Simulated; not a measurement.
The numbers below are computed, except where a source is named.
Te V, configuration [Kr] 4d10 5s1.75 5d0.25 (fractional occupations, a model configuration).

Level of theory: scalar-relativistic Kohn-Sham, LDA (Slater exchange, Perdew-Zunger correlation), spin-polarised, spherical densities, point nucleus; open shells are filled with parallel spins first (spin-orbit coupling, left out, can overturn this in heavy ions) (a radial shooting solver on a logarithmic mesh with Libxc functionals).

Energy parts (hartree):
total: -6785.20818
kinetic: 7107.76968
electron-nucleus: -16341.05024
Hartree: 2616.57489
exchange-correlation: -168.50251

Orbitals (lengths in bohr, moments of r in powers of bohr; r(90%) holds 90 % of the orbital's charge):
| orbital | occ. | eigenvalue (hartree) | r(90%) |
|---|---|---|---|
| 1s up | 1 | -1162.713 | 0.0500 |
| 1s down | 1 | -1162.713 | 0.0500 |
| 2s up | 1 | -179.7365 | 0.185 |
| 2s down | 1 | -179.7359 | 0.185 |
| 2p up | 3 | -161.6116 | 0.171 |
| 2p down | 3 | -161.6110 | 0.171 |
| 3s up | 1 | -37.06853 | 0.474 |
| 3s down | 1 | -37.06777 | 0.474 |
| 3p up | 3 | -31.17580 | 0.481 |
| 3p down | 3 | -31.17503 | 0.481 |
| 3d up | 5 | -22.23940 | 0.467 |
| 3d down | 5 | -22.23860 | 0.467 |
| 4s up | 1 | -7.65902 | 1.10 |
| 4s down | 1 | -7.65724 | 1.10 |
| 4p up | 3 | -5.82621 | 1.20 |
| 4p down | 3 | -5.82419 | 1.20 |
| 4d up | 5 | -3.14998 | 1.47 |
| 4d down | 5 | -3.14666 | 1.46 |
| 5s up | 1 | -2.00665 | 2.65 |
| 5s down | 0.75 | -1.99162 | 2.65 |
| 5p up | 0 | -1.56961 | 3.04 |
| 5p down | 0 | -1.55289 | 3.04 |
| 5d up | 0.25 | -0.99157 | 4.02 |
| 5d down | 0 | -0.97467 | 4.04 |
| 6s up | 0 | -0.88077 | 5.19 |
| 6s down | 0 | -0.86878 | 5.22 |
| 4f up | 0 | -0.80226 | 3.70 |
| 4f down | 0 | -0.78851 | 3.70 |
| 6d up | 0 | -0.51619 | 7.53 |
| 6d down | 0 | -0.51074 | 7.60 |

The highest occupied level is 5d up at -26.982 eV. The configuration is held as typed, so some empty levels lie below it. The density falls to 0.001 e/bohr^3 at r = 3.41 bohr.

The calculation behind this took 0.26 s of wall time on one thread (processor not recorded).
